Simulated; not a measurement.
All-electron atom: Si4+ in 1s1 2s2 2p6 3p1 (not the ground configuration). Calculated with a radial shooting solver on a logarithmic mesh with Libxc functionals: scalar-relativistic Kohn-Sham, Wu-Cohen GGA, spin-unpolarised, spherical densities, finite nucleus; Fermi nuclear charge, rms radius 3.1224 fm.

Normalised radial functions P(r) = r R(r), r in bohr:

r,3p
0.006428,0.0015
0.00914,0.0030
0.013,0.0058
0.01848,0.0112
0.02628,0.0215
0.03736,0.0400
0.05312,0.0724
0.07554,0.1251
0.1066,0.2010
0.1515,0.2990
0.2154,0.3911
0.3063,0.4190
0.4356,0.3047
0.6193,0.0037
0.8806,-0.4211
1.252,-0.7658
1.78,-0.7970
2.532,-0.4818
3.571,-0.1573
5.078,-0.0206

3p: eigenvalue -48.001 eV, 1 radial node at r = 0.621 bohr, <r> = 1.73 bohr, 90 % of the charge inside 2.58 bohr.

Cost: the calculation behind this needed 0.06 s of wall time on one thread of Arm Neoverse V1. The host was shared, so the time is rough.
